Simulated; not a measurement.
H4Si2, SMILES `[SiH][SiH3]` (excited triplet) (charge 0, multiplicity 3). This triplet is an excited state, 0.57 eV above the relaxed singlet at the level frozen-core CCSD(T)/cc-pVTZ.

Cartesian coordinates (Å):
```xyz
6

Si     1.5382    -0.3576    -0.5614
Si    -0.6810    -0.0117     0.0026
H      2.6625     0.2156     0.2340
H     -1.0320     1.4345    -0.0285
H     -0.9877    -0.5469     1.3573
H     -1.5000    -0.7339    -1.0041
```
Charge 0, spin multiplicity 3.

Frozen-core energies in 6-31g from the program at a geometry from PBE0-D3(BJ)/def2-TZVP; the HF reference has <S^2> = 2.01 and the T1 diagnostic is 0.010.

```json
[
 {"level": "HF", "energy (Ha)": "-580.01664"},
 {"level": "MP2", "energy (Ha)": "-580.10226"},
 {"level": "CCSD", "energy (Ha)": "-580.13363"},
 {"level": "CCSD(T)", "energy (Ha)": "-580.13539"}
]
```

Estimate the energies of CCSDT, CCSDT(Q) and CCSDTQ, and give each level's difference from CCSDTQ.


| level | energy (Ha) | difference from CCSDTQ (mHa) |
|---|---|---|
| MP2 | -580.10226 | 33.83 |
| CCSD | -580.13363 | 2.46 |
| CCSD(T) | -580.13539 | 0.70 |
| CCSDT | -580.13599 | 0.10 |
| CCSDT(Q) | -580.13607 | 0.02 |
| CCSDTQ | -580.13609 | 0.00 |
